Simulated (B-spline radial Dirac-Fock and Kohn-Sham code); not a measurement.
Electron momentum distribution of Pu⁸¹⁺: Compton profiles

System: Pu⁸¹⁺ in the configuration [Ne] 3s2 3p1.

The computed values come from a radial atomic solver: the impulse approximation on Dirac-Fock densities. pz is in atomic units of momentum; subshell profiles are per electron, for a selection of subshells; open shells are spread over both j values by their weights.

```tsv
pz	J total	J 1s1/2	J 2p3/2	J 3s1/2	J 3p3/2
0	0.2806	0.00717	0.0146	0.0507	0.0326
0.8	0.2797	0.00717	0.0146	0.0502	0.0326
1	0.2792	0.00717	0.0146	0.0500	0.0326
1.2	0.2785	0.00717	0.0146	0.0497	0.0326
1.4	0.2778	0.00717	0.0146	0.0494	0.0326
1.6	0.2769	0.00717	0.0146	0.0490	0.0326
1.8	0.2760	0.00717	0.0146	0.0486	0.0326
2	0.2749	0.00716	0.0146	0.0481	0.0326
2.5	0.2718	0.00716	0.0146	0.0467	0.0326
3	0.2681	0.00716	0.0146	0.0451	0.0325
4	0.2591	0.00714	0.0145	0.0412	0.0322
5	0.2484	0.00713	0.0145	0.0367	0.0317
7	0.2240	0.00708	0.0145	0.0271	0.0297
10	0.1874	0.00699	0.0143	0.0148	0.0239
15	0.1422	0.00677	0.0134	0.00559	0.0119
20	0.1142	0.00649	0.0119	0.00463	0.00435
30	0.07214	0.00576	0.00776	0.00300	0.00182
40	0.04258	0.00494	0.00429	0.000890	0.00156
60	0.01688	0.00335	0.00110	0.000157	0.000487
100	0.004628	0.00138	8.95e-05	0.000104	3.77e-05
```

J(0) = 0.2806. The 3s1/2 subshell gives the largest part, 36 %.

Mean momentum ⟨p⟩ by subshell (a.u.): 1s1/2 116, 2s1/2 41.9, 2p1/2 54.0, 2p3/2 43.1, 3s1/2 22.7, 3p1/2 26.7, 3p3/2 23.6.
